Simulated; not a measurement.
Ac37+, 52 electrons, occupied as [Kr] 4d10 4f6. Calculated with a radial shooting solver on a logarithmic mesh with Libxc functionals: Dirac Kohn-Sham, LB94 model potential, spin-unpolarised, spherical densities, finite nucleus; open shells fill j = l - 1/2 first; Fermi nuclear charge, rms radius 5.6697 fm.

Spin-orbit splittings of the eigenvalues, e(l+1/2) - e(l-1/2), with zeta = 2 splitting/(2l+1) and mean radii in bohr:

shell  occ.  splitting (eV)  zeta (eV)  <r> j=l-1/2  <r> j=l+1/2
2p        6            3275       2183      0.04820      0.05803
3p        6           752.8      501.9       0.1447       0.1621
3d       10           155.8      62.30       0.1400       0.1452
4p        6           213.0      142.0       0.3228       0.3534
4d       10           41.98      16.79       0.3450       0.3537
4f        6           12.00      3.428       0.3286       0.3324
5p        0           80.73      53.82       0.5986       0.6390

Run time: the run behind this took 0.13 s of wall time on one thread (processor not recorded).
